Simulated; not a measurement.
Ideal-gas functions of F$_{2}$HOSn (`[O][SnH]([F])[F]`) radical at 600 K and 1 bar, from a frequency run at PBE0-D4/def2-TZVP.

Molar mass 173.71 g/mol, point group Cs (symmetry number 1), electronic degeneracy 2, moments of inertia 108.054, 109.202, 167.979 u Å². Harmonic wavenumbers (cm⁻¹, unscaled): 146, 170, 188, 511, 516, 630, 652, 654, 2022.

Use S(trans) = R[1.5 ln M + 2.5 ln T − 1.1517]; rotational temperatures θ = 24.2544 K / I; S(rot) = R[ln(√π/σ · √(T³/θAθBθC)) + 1.5]; for each mode x = 1.438777 ν̃/T, S = R[x/(eˣ − 1) − ln(1 − e⁻ˣ)] and H = RT x/(eˣ − 1); 1 cm⁻¹ = 0.0119627 kJ/mol; R = 8.31446 J/(mol·K).

Question: By hand: the entropy, in J/(mol·K).

Answer: Translation 187.7. Rotation: θ = 0.2245, 0.2221, 0.1444 K, giving 117.5. Vibration, mode by mode: 17.08, 15.83, 15.01, 7.13, 7.05, 5.63, 5.40, 5.38, 0.38, in all 78.9. Electronic 5.8. Sum 389.9 J/(mol·K).

Question: By hand: H − E and G − E in kJ/mol, counted from the electronic energy.

Answer: Zero-point energy ½ × 5489 × 0.0119627 = 32.8; thermal vibration 23.7; translation, rotation and pV give 4 RT = 20.0. H − E = 76.5 kJ/mol, and G − E = 76.5 − 600 × 389.9/1000 = -157.4 kJ/mol.

Vibration gives 20 % of the entropy, 17.1 J/(mol·K) of it from the mode under 150 cm⁻¹: soft modes count most, and the harmonic formula is weakest for them.

Wall times of runs on this molecule (5 atoms): PBE0-D4/def2-TZVP relaxation, 54 s; PBE0-D4/def2-TZVP vibrational analysis, 97 s. They ran on 4 threads of Arm Neoverse N1. The hosts were shared, so the times are rough. The program was a development build.
